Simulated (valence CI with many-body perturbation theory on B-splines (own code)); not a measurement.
# Mt96+: calculated level list

Calculated by relativistic CI+MBPT: three valence electrons over a frozen Dirac-Fock core [Ne], radial functions for each j: 11 s, 11 p, 10 d, 8 f, 5 g, 2 h, with the one-electron correlation potential Σ1 (screened to all orders), the two-electron term Σ2, the three-electron term Σ3, Breit, model QED; selected single and double excitations, second order for the rest, scaled by the run's own slope (own B-spline code, finite nucleus).

No measured spectrum was set against this ion. As an estimate, large intervals hold to a few tenths of a per cent, small ones and those within an open d or f shell to about a per cent.

Levels 91 to 135 of 180, with energies above the lowest level, (3s^2 3p1/2) J=1/2. "Leading %" is the weight of the configuration and term that name the level; weights of strongly mixed levels are sums over their largest components and can fall short. In the jj column 3d3/2^4 stands for four electrons in 3d with j = 3/2. Lifetimes count E1, E2, E3, M1 and M2 decay at the calculated energies, and are blank where another channel may lead or the interval is too uncertain; long ones can be off by a factor of two.

| No. | Configuration | Term | J | E (eV) | Leading % | Leading jj | Second component | Lifetime |
| --- | --- | --- | --- | --- | --- | --- | --- | --- |
| 91 | 3s2 4p | 2P° | 1/2 | 8511.8 | 99 | 3s^2 4p1/2 (99 %) |  | 6.30 fs |
| 92 | 3s 3p 4s | 4P° | 1/2 | 8642.1 | 84 | 3s 3p1/2 4s (99 %) | 15 % 3s 3p 4s 2P° | 2.21 fs |
| 93 | 3s 3p 4s | 4P° | 3/2 | 8666.4 | 57 | 3s 3p1/2 4s (100 %) | 43 % 3s 3p 4s 2P° | 2.04 fs |
| 94 | 3s 3p 4s | 2P° | 1/2 | 8689.1 | 95 | 3s 3p1/2 4s (100 %) | 5 % 3s 3p 4s 4P° | 2.30 fs |
| 95 | 3s 3p 4p | 4D | 1/2 | 8770.1 | 71 | 3s 3p1/2 4p1/2 (100 %) | 20 % 3s 3p 4p 2P | 3.37 fs |
| 96 | 3p2 3d | 2D | 3/2 | 8773.7 | 30 | 3p3/2^2 3d3/2 (100 %) | 27 % 3p2 3d 4P | 3.48 fs |
| 97 | 3p2 3d | 2F | 5/2 | 8785.5 | 29 | 3p3/2^2 3d3/2 (100 %) | 28 % 3p2 3d 4D | 3.54 fs |
| 98 | 3p2 3d | 2F | 7/2 | 8786.1 | 40 | 3p3/2^2 3d3/2 (100 %) | 29 % 3p2 3d 2G | 3.62 fs |
| 99 | 3p2 3d | 4P | 1/2 | 8787.7 | 53 | 3p3/2^2 3d3/2 (100 %) | 22 % 3p2 3d 2P | 3.46 fs |
| 100 | 3s 3p 4p | 4D | 3/2 | 8794.6 | 38 | 3s 3p1/2 4p1/2 (100 %) | 36 % 3s 3p 4p 2D | 2.11 fs |
| 101 | 3p2 3d | 2D | 3/2 | 8821.9 | 71 | 3p3/2^2 3d3/2 (100 %) | 14 % 3p2 3d 4D | 3.58 fs |
| 102 | 3s 3p 4p | 4P | 1/2 | 8826.0 | 43 | 3s 3p1/2 4p1/2 (100 %) | 31 % 3s 3p 4p 2S | 3.07 fs |
| 103 | 3p2 4s | 4P | 1/2 | 9011.8 | 45 | 3p1/2^2 4s (99 %) | 32 % 3p2 4s 2S | 2.42 fs |
| 104 | 3p 3d2 | 4F° | 3/2 | 9117.0 | 29 | 3p3/2 3d3/2^2 (100 %) | 28 % 3p 3d2 4D° | 3.80 fs |
| 105 | 3p 3d2 | 2G° | 7/2 | 9127.4 | 35 | 3p3/2 3d3/2^2 (100 %) | 28 % 3p 3d2 2F° | 3.97 fs |
| 106 | 3p 3d2 | 4F° | 5/2 | 9127.9 | 31 | 3p3/2 3d3/2^2 (100 %) | 20 % 3p 3d2 2F° | 3.89 fs |
| 107 | 3p 3d2 | 4D° | 1/2 | 9129.9 | 69 | 3p3/2 3d3/2^2 (100 %) | 26 % 3p 3d2 2P° | 3.79 fs |
| 108 | 3p2 4p | 2P° | 1/2 | 9133.2 | 47 | 3p1/2^2 4p1/2 (99 %) | 37 % 3p2 4p 4D° | 1.54 fs |
| 109 | 3p 3d2 | 2P° | 3/2 | 9174.5 | 40 | 3p3/2 3d3/2^2 (100 %) | 18 % 3p 3d2 4P° | 3.83 fs |
| 110 | 3p2 3d | 2F | 7/2 | 9237.5 | 50 | 3p3/2^2 3d5/2 (100 %) | 40 % 3p2 3d 4D | 4.89 fs |
| 111 | 3p2 3d | 4F | 9/2 | 9238.0 | 66 | 3p3/2^2 3d5/2 (100 %) | 34 % 3p2 3d 2G | 4.97 fs |
| 112 | 3p2 3d | 2P | 1/2 | 9259.2 | 64 | 3p3/2^2 3d5/2 (100 %) | 22 % 3p2 3d 2S | 4.75 fs |
| 113 | 3p2 3d | 2D | 5/2 | 9289.0 | 73 | 3p3/2^2 3d5/2 (100 %) | 18 % 3p2 3d 4D | 4.88 fs |
| 114 | 3p2 3d | 2P | 3/2 | 9301.8 | 46 | 3p3/2^2 3d5/2 (100 %) | 24 % 3p2 3d 2D | 4.73 fs |
| 115 | 3p2 3d | 2D | 5/2 | 9307.8 | 51 | 3p3/2^2 3d5/2 (100 %) | 24 % 3p2 3d 4P | 4.79 fs |
| 116 | 3d3 | 2D | 3/2 | 9489.0 | 44 | 3d3/2^3 (100 %) | 36 % 3d3 4F | 4.18 fs |
| 117 | 3s2 4p | 2P° | 3/2 | 9557.5 | 99 | 3s^2 4p3/2 (99 %) |  | 11.0 fs |
| 118 | 3p 3d2 | 4G° | 9/2 | 9572.1 | 61 | 3p3/2 3d3/2 3d5/2 (100 %) | 21 % 3p 3d2 2G° | 5.69 fs |
| 119 | 3p 3d2 | 4F° | 7/2 | 9582.1 | 33 | 3p3/2 3d3/2 3d5/2 (100 %) | 24 % 3p 3d2 4D° | 5.53 fs |
| 120 | 3p 3d2 | 2H° | 11/2 | 9599.6 | 75 | 3p3/2 3d3/2 3d5/2 (100 %) | 25 % 3p 3d2 4G° | 5.97 fs |
| 121 | 3p 3d2 | 4P° | 5/2 | 9603.4 | 31 | 3p3/2 3d3/2 3d5/2 (100 %) | 27 % 3p 3d2 2F° | 5.47 fs |
| 122 | 3p 3d2 | 4D° | 3/2 | 9604.1 | 45 | 3p3/2 3d3/2 3d5/2 (100 %) | 38 % 3p 3d2 2D° | 5.40 fs |
| 123 | 3p 3d2 | 4D° | 5/2 | 9605.0 | 50 | 3p3/2 3d3/2 3d5/2 (100 %) | 20 % 3p 3d2 4P° | 5.48 fs |
| 124 | 3p 3d2 | 2S° | 1/2 | 9605.1 | 41 | 3p3/2 3d3/2 3d5/2 (100 %) | 25 % 3p 3d2 4P° | 5.36 fs |
| 125 | 3p 3d2 | 2G° | 7/2 | 9612.1 | 42 | 3p3/2 3d3/2 3d5/2 (100 %) | 20 % 3p 3d2 4D° | 5.64 fs |
| 126 | 3p 3d2 | 2G° | 7/2 | 9631.5 | 38 | 3p3/2 3d3/2 3d5/2 (99 %) | 24 % 3p 3d2 4F° | 5.53 fs |
| 127 | 3p 3d2 | 2D° | 5/2 | 9632.9 | 46 | 3p3/2 3d3/2 3d5/2 (100 %) | 20 % 3p 3d2 4D° | 5.44 fs |
| 128 | 3p 3d2 | 2G° | 9/2 | 9638.3 | 70 | 3p3/2 3d3/2 3d5/2 (100 %) | 18 % 3p 3d2 2H° | 5.69 fs |
| 129 | 3p 3d2 | 2P° | 3/2 | 9640.4 | 33 | 3p3/2 3d3/2 3d5/2 (100 %) | 30 % 3p 3d2 4S° | 5.33 fs |
| 130 | 3p 3d2 | 2D° | 3/2 | 9656.0 | 55 | 3p3/2 3d3/2 3d5/2 (100 %) | 17 % 3p 3d2 4P° | 5.45 fs |
| 131 | 3p 3d2 | 2F° | 5/2 | 9663.5 | 72 | 3p3/2 3d3/2 3d5/2 (100 %) | 18 % 3p 3d2 2D° | 5.45 fs |
| 132 | 3p 3d2 | 2P° | 1/2 | 9670.7 | 73 | 3p3/2 3d3/2 3d5/2 (100 %) | 13 % 3p 3d2 4D° | 5.42 fs |
| 133 | 3s2 4d | 2D | 3/2 | 9694.4 | 99 | 3s^2 4d3/2 (99 %) |  | 2.08 fs |
| 134 | 3s 3p 4p | 4P | 3/2 | 9825.7 | 33 | 3s 3p1/2 4p3/2 (100 %) | 26 % 3s 3p 4p 4D | 8.58 fs |
| 135 | 3s 3p 4p | 2D | 5/2 | 9847.2 | 44 | 3s 3p1/2 4p3/2 (92 %) | 37 % 3s 3p 4p 4D | 7.63 fs |

Where two levels of one J and parity lie close, their mixing, g and order are uncertain.

The calculation behind this took 83 s of wall time on one thread of Arm Neoverse V1. The host was shared, so the time is rough.
